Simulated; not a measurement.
Program: an electronic-structure code. Geometries: PBE0-D4/def2-TZVP. ΔE: electronic, gas phase. CCSD(T)/CBS is the MP2 limit (def2-TZVPP, def2-QZVPP) plus CCSD(T) − MP2 in def2-TZVPP, frozen cores. DFT in def2-TZVPP. B3LYP here is the variant with VWN-RPA as its local correlation; programs differ in this. For Br outer-core shells are correlated without core-valence functions, which leaves a few kJ/mol of doubt a bond. Scalar relativity is left out up to krypton. One conformer a species, not always the lowest.

Reaction (ligand exchange at the Al–C bond): `[CH3][AlH][C]1(O)BC1` + HBr → `[CH3][AlH][Br]` + `OC1BC1`

(1) Is it downhill or uphill in electronic energy at CCSD(T)/CBS, and by how much? (Best estimate.)

(2) What do these levels give: PBE-D4, r2SCAN-D4, PBE0-D4, ωB97X-V, B2PLYP, PBE, r2SCAN, B3LYP, HF/def2-TZVPP, MP2/def2-TZVPP, HF/def2-QZVPP, SCS-MP2/def2-QZVPP? (Estimate.)

Largest T1 diagnostic among the species: 0.014.

Results:

(1) The calculation gave: Downhill: ΔE = -156.8 kJ/mol.

(2) The program gave: PBE-D4 -137.5, r2SCAN-D4 -150.1, PBE0-D4 -151.9, ωB97X-V -161.4, B2PLYP -163.1, PBE -143.3, r2SCAN -151.9, B3LYP -166.4, HF/def2-TZVPP -209.1, MP2/def2-TZVPP -156.5, HF/def2-QZVPP -207.8, SCS-MP2/def2-QZVPP -164.6 kJ/mol.

In def2-TZVPP, CCSD(T) changes the Hartree–Fock value by +55.2 kJ/mol (the triples alone add +10.2 kJ/mol) and MP2 changes it by +52.5 kJ/mol. The D4 term adds +9.0 kJ/mol with B3LYP and +5.1 kJ/mol with PBE0; it sums over pairs of atoms, weighted by their polarisabilities, and B3LYP, whose exchange is more repulsive, gets the larger term.

Wall times of runs on species here (2 to 14 atoms): PBE-D4/def2-TZVPP single point (4 runs), 0.55 to 3.1 s each on 2 to 4 threads; wB97X-V/def2-TZVPP single point (4 runs), 1.1 to 7.5 s each on 2 to 4 threads; PBE0-D4/def2-TZVP relaxation (4 runs), 2.5 s to 4.6 min each on 2 to 4 threads; PBE0-D4/def2-TZVP vibrational analysis (3 runs), 3.5 s to 1.7 min each on 2 threads. They ran on various AMD EPYC, Arm Neoverse and Intel Xeon processors. The hosts were shared, and the program was a development build.
